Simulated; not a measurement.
Reactions of C2H7AlBFO, SMILES `COB(F)[CH2][AlH2]`.

Calculated with an electronic-structure code (gas phase, PBE0-D4/def2-TZVP geometries, no zero-point term in ΔE). CCSD(T)/CBS is the MP2 limit (def2-TZVPP, def2-QZVPP) plus CCSD(T) − MP2 in def2-TZVPP, frozen cores. This one scheme is used for every species, atoms too. Functionals use def2-TZVPP. No spin–orbit coupling; open shells (•) take unrestricted orbitals. Spin–orbit coupling would lower the free atoms: a little for Al, B, C, F, O. For Ge outer-core shells are correlated without core-valence functions, so the limit isn't a true one: a few kJ/mol of doubt a bond, and 10 to 20 or more in all where bonds break to atoms. Scalar relativity is left out up to krypton. One conformer a species, not always the lowest.

```csv
reaction,ωB97X-V (kJ/mol),PBE-D4 (kJ/mol),CCSD(T)/CBS(def2) (kJ/mol)
`COB(F)[CH2][AlH2]` + `N[SiH2][GeH3]` → `[AlH2][NH][SiH2][GeH3]` + `COB(C)F`,-90,-86,-93
`COB(F)[CH2][AlH2]` → Al• + B• + 2 C• + F• + 7 H• + O•,4995,5061,4981
`COB(F)[CH2][AlH2]` + `N=C=O` → `O=C=[N][AlH2]` + `COB(C)F`,-132,-119,-132
`COB(F)[CH2][AlH2]` + H–F → `COB(F)F` + `[CH3][AlH2]`,-116,-107,-109
`COB(F)[CH2][AlH2]` → `[BH2][Al]([CH2]F)[O]C`,325,327,331
`COB(F)[CH2][AlH2]` + `F[SiH](F)F` → `F[Si](F)(F)[AlH2]` + `COB(C)F`,23,15,30
`COB(F)[CH2][AlH2]` + CH₃OH → `COB(F)OC` + `[CH3][AlH2]`,-102,-94,-100
`COB(F)[CH2][AlH2]` + H₂ → `COB(C)F` + `[AlH3]`,-2,7,3
`COB(F)[CH2][AlH2]` + `O[SiH](O)[SiH3]` → `O[SiH]([SiH3])[O][AlH2]` + `COB(C)F`,-144,-131,-145
`COB(F)[CH2][AlH2]` + HCl → `COB(F)Cl` + `[CH3][AlH2]`,-57,-56,-53
```

Largest T1 diagnostic: 0.018, for Al•.

Wall times of runs on species here (2 to 13 atoms): PBE-D4/def2-TZVPP single point (20 runs), 0.1 to 3.7 s each on 2 to 4 threads; PBE0-D4/def2-TZVP vibrational analysis (18 runs), 0.15 s to 3.6 min each on 2 to 4 threads, plus one NVIDIA H100 GPU for one of the runs. They ran on various AMD EPYC, Arm Neoverse and Intel Xeon processors (where recorded). Some hosts and some GPUs were shared, and the program was a development build.
